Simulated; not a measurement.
Species: Sg1.875+. Configuration: [Rn] 5f14 6d(3/2: 2.125, 5/2: 0) 7s2 (fractional occupations, a model configuration).

Calculated with a radial shooting solver on a logarithmic mesh with Libxc functionals: Dirac Kohn-Sham, BLYP, spin-unpolarised, spherical densities, finite nucleus; Fermi nuclear charge, rms radius 5.97 fm (estimated from 0.836 A^(1/3) + 0.57 fm).

Energy parts (eV):
| part | energy |
|---|---|
| total | -1108768.20 |
| kinetic | 1495583.09 |
| electron-nucleus | -2988256.18 |
| Hartree | 401044.86 |
| exchange-correlation | -17139.97 |

Orbitals (lengths in bohr, moments of r in powers of bohr; <r^-3> diverges for s and p1/2; r(max) is where P^2 peaks):
| orbital | occ. | eigenvalue (eV) | <r^-3> | <r^4> | r(max) |
|---|---|---|---|---|---|
| 1s1/2 | 2 | -165145.9 | - | 8.827e-08 | 0.006081 |
| 2s1/2 | 2 | -32692.12 | - | 0.00001101 | 0.03845 |
| 2p1/2 | 2 | -31762.60 | - | 5.921e-06 | 0.02596 |
| 2p3/2 | 4 | -23790.20 | 59910 | 0.00001509 | 0.03692 |
| 3s1/2 | 2 | -8626.576 | - | 0.0003930 | 0.1098 |
| 3p1/2 | 2 | -8181.535 | - | 0.0003217 | 0.1004 |
| 3p3/2 | 4 | -6278.514 | 15850 | 0.0006320 | 0.1218 |
| 3d3/2 | 4 | -5580.287 | 2860 | 0.0003852 | 0.09253 |
| 3d5/2 | 6 | -5233.350 | 1995 | 0.0004605 | 0.09792 |
| 4s1/2 | 2 | -2391.304 | - | 0.007494 | 0.2431 |
| 4p1/2 | 2 | -2178.315 | - | 0.007322 | 0.2377 |
| 4p3/2 | 4 | -1648.452 | 4517 | 0.01318 | 0.2774 |
| 4d3/2 | 4 | -1314.779 | 788.6 | 0.01279 | 0.2636 |
| 4d5/2 | 6 | -1224.470 | 531.9 | 0.01483 | 0.2741 |
| 4f5/2 | 6 | -785.1161 | 141.7 | 0.01285 | 0.2262 |
| 4f7/2 | 8 | -759.2019 | 129.7 | 0.01377 | 0.2307 |
| 5s1/2 | 2 | -592.7421 | - | 0.1149 | 0.4889 |
| 5p1/2 | 2 | -500.9577 | - | 0.1287 | 0.4957 |
| 5p3/2 | 4 | -356.3692 | 1223 | 0.2344 | 0.5726 |
| 5d3/2 | 4 | -222.4032 | 187.9 | 0.3350 | 0.5984 |
| 5d5/2 | 6 | -201.4010 | 123.8 | 0.3956 | 0.6214 |
| 6s1/2 | 2 | -107.6867 | - | 2.437 | 1.001 |
| 6p1/2 | 2 | -77.8878 | - | 3.563 | 1.067 |
| 6p3/2 | 4 | -52.5551 | 198.5 | 7.849 | 1.274 |
| 5f5/2 | 6 | -49.0664 | 21.18 | 1.359 | 0.6977 |
| 5f7/2 | 8 | -45.3595 | 18.87 | 1.540 | 0.7123 |
| 7s1/2 | 2 | -21.2203 | - | 91.62 | 2.386 |
| 6d3/2 | 2.125 | -20.7665 | 16.40 | 34.37 | 1.626 |
| 6d5/2 | 0 | -19.0062 | 10.14 | 43.82 | 1.723 |

The highest occupied level is 6d3/2 at -20.766 eV. Summed over all electrons, <r^2> = 63.90 bohr^2, which gives a Langevin (diamagnetic) susceptibility term of -50.6 x 10^-6 cm^3/mol. The density falls to 0.001 e/bohr^3 at r = 4.21 bohr.

Cost: the calculation behind this took 0.28 s of wall time on one thread (processor not recorded).
